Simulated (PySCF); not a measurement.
Predicted microwave data (PBE0/pcSseg-1 in PySCF (dipole) on a GFN2-xTB geometry, gas phase) for one isomer of C3H10O2Si2:

| Property | Result |
| --- | --- |
| Rotational constants | A = 2251, B = 1384, C = 1007 MHz |
| Dipole components | \|μa\| = 0.04 D, \|μb\| = 0.27 D, \|μc\| = 0.80 D |
| Inertial defect | -87.80 u·Å² |
| κ | -0.39 |

Problem. Which candidate fits, each taken in the one conformer that was computed?
A. `[CH3:1][O:2][SiH2:3][O:4]/[CH:5]=[CH:6]/[SiH3:7]` with C1–O2–Si3–O4 57°, O2–Si3–O4–C5 177°, Si3–O4–C5–C6 -178°
B. `[CH3:1][O:2][C@@H:3]1[CH2:4][Si@@H:5]1[O:6][SiH3:7]` with C1–O2–C3–C4 161°, C4–Si5–O6–Si7 -41°

Solution. B. It is CO[C@@H]1C[Si@@H]1O[SiH3], an asymmetric top, point group C1. The candidates at the same level (rigid rotor, commonest isotopes):

```tsv
SMILES	A (MHz)	B (MHz)	C (MHz)	μa (D)	μb (D)	μc (D)	Δ (u·Å²)	point group	rotor
CO[SiH2]O/C=C/[SiH3]	6387	549.6	517.2	0.82	0.14	1.03	-21.58	C1	near-prolate asymmetric top
CO[C@@H]1C[Si@@H]1O[SiH3]	2251	1384	1007	0.04	0.27	0.80	-87.80	C1	asymmetric top
```

`CO[SiH2]O/C=C/[SiH3]` has A 184 % too high. No structure here is proved a minimum.

Run times: of two timed runs behind this (PBE0/pcSseg-1 NMR shielding; inputs of 17 atoms), the shorter took 34 s of wall time and the longer 36 s, on one thread of Arm Neoverse V2 or Intel Xeon 6975P-C. The hosts were shared with other jobs, which can slow a run.
